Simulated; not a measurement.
Values are calculated unless marked as measured or tabulated.
Charge is removed step by step from the 6p3/2 level of Cn, starting from [Hg] 5f14 6p(1/2: 2, 3/2: 4) 6d10 7s2. Level of theory: Dirac Kohn-Sham, PBE, spin-unpolarised, spherical densities, finite nucleus; Fermi nuclear charge, rms radius 6.07 fm (estimated from 0.836 A^(1/3) + 0.57 fm) (a radial shooting solver on a logarithmic mesh with Libxc functionals).

| removed (e) | E - E(0) (eV) | eigenvalue (eV) | E minus straight line (eV) |
|---|---|---|---|
| 0 | 0.000 | -52.472 | 0.000 |
| 0.125 | 6.650 | -53.929 | -0.667 |
| 0.25 | 13.483 | -55.415 | -1.150 |
| 0.375 | 20.505 | -56.929 | -1.446 |
| 0.5 | 27.717 | -58.469 | -1.551 |
| 0.625 | 35.123 | -60.034 | -1.462 |
| 0.75 | 42.726 | -61.622 | -1.175 |
| 0.875 | 50.529 | -63.233 | -0.689 |
| 1 | 58.535 | -64.864 | 0.000 |

Removing the whole electron costs 58.535 eV by Delta-SCF, against 52.472 eV from minus the eigenvalue at the starting occupation. Slater's transition state (half an electron removed) gives 58.469 eV. Integrating minus the eigenvalue over the occupation (Janak's theorem) gives 58.535 eV. The mean slope of the eigenvalue, de/dn, is 12.4 eV per electron.

Timing: 9 timed runs behind this took 0.19 to 0.2 s of wall time each (median 0.19 s), on one thread (processor not recorded).
